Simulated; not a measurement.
Series CuX(PH3): binding per atom (eV) at several levels, gas phase, relaxed structures. Binding counts from free atoms in the multiplicity of their measured ground term, without zero-point energy. Names give formal oxidation states. A dash marks a value that wasn't run or was left out as unsound. The structures are stationary points that may keep the symmetry of their start. Correlated methods freeze inner cores and use unrestricted references for open shells.

```tsv
species	state	geometry	PBE-D4/def2-TZVP	r2SCAN-D4/def2-TZVP	PBE0-D4/def2-SVP	PBE0-D4/def2-TZVP	MP2/def2-TZVP	CCSD(T)/def2-TZVPP
Cu(PH3)F (CuPH3F)	singlet	r2SCAN-D4/def2-TZVP	2.80	2.79	2.67	2.68	2.66	2.66
Cu(PH3)Cl (CuPH3Cl)	singlet	PBE-D4/def2-TZVP	2.67	2.69	2.62	2.61	2.53	2.56
Cu(PH3)Br (CuPH3Br)	singlet	PBE0-D4/def2-TZVP	2.60	2.63	2.57	2.55	2.47	2.51
Cu(PH3)H (CuPH4)	singlet	PBE0-D4/def2-TZVP	2.41	2.43	2.35	2.35	2.23	2.33
Cu(PH3)(OH) (CuPOH4)	singlet	B3LYP-D4/def2-TZVP	2.90	2.87	2.77	2.78	2.75	2.77
Cu(PH3)(SH) (CuPH4S)	singlet	PBE-D4/def2-TZVP	2.70	2.71	2.63	2.63	2.52	2.58
Cu(PH3)(NCS) (CH3CuNPS)	singlet	PBE-D4/def2-SVP	3.61	3.50	3.48	3.45	–	–
Cu(PH3)(NH2) (CuPNH5)	singlet	PBE-D4/def2-TZVP	2.86	2.82	2.76	2.76	2.67	2.72
Cu(PH3)(SiH3) (CuSiPH6)	singlet	B3LYP-D4/def2-SVP	2.66	2.69	2.63	2.62	2.49	2.60
Cu(PH3)(OMe) (CH6CuOP)	singlet	PBE0-D4/def2-SVP	3.27	3.23	3.20	3.17	–	–
```

Problem. Estimate the rows for Cu(PH3)(CN) (CH3CuNP) (singlet, PBE-D4/def2-SVP geometry); Cu(PH3)Me (CH6CuP) (singlet, r2SCAN-D4/def2-TZVP geometry); Cu(PH3)(vinyl) (C2H6CuP) (singlet, r2SCAN-D4/def2-SVP geometry); Cu(PH3)(SMe) (CH6CuPS) (singlet, PBE0-D4/def2-SVP geometry).

Solution. 
| species | state | geometry | PBE-D4/def2-TZVP | r2SCAN-D4/def2-TZVP | PBE0-D4/def2-SVP | PBE0-D4/def2-TZVP | MP2/def2-TZVP | CCSD(T)/def2-TZVPP |
| --- | --- | --- | --- | --- | --- | --- | --- | --- |
| Cu(PH3)(CN) (CH3CuNP) | singlet | PBE-D4/def2-SVP | 3.57 | 3.46 | 3.45 | 3.42 | 3.39 | 3.34 |
| Cu(PH3)Me (CH6CuP) | singlet | r2SCAN-D4/def2-TZVP | 3.08 | 3.07 | 3.04 | 3.02 | 2.92 | 2.97 |
| Cu(PH3)(vinyl) (C2H6CuP) | singlet | r2SCAN-D4/def2-SVP | 3.45 | 3.40 | 3.40 | 3.37 | – | – |
| Cu(PH3)(SMe) (CH6CuPS) | singlet | PBE0-D4/def2-SVP | 3.16 | 3.14 | 3.11 | 3.10 | – | – |

Time and hardware: 175 timed runs behind this (inputs of 6 to 10 atoms) took 0.45 s to 5.5 min of wall time each (median 4.8 s), on 2 to 4 threads of various AMD EPYC, Arm Neoverse and Intel Xeon processors. Among them: PBE0-D4/def2-SVP single point (14 runs, 6 to 10 atoms), 0.5 to 3.1 s each on 2 to 4 threads; PBE0-D4/def2-TZVP single point (41 runs, 6 to 10 atoms), 0.7 to 38 s each on 2 to 4 threads; B3LYP-D4/def2-TZVP relaxation (7 atoms), 9 s on 4 threads; r2SCAN-D4/def2-SVP relaxation (10 atoms), 20 s on 4 threads. Each time covers all that its run computed. The hosts were shared with other jobs. The program was a development build.
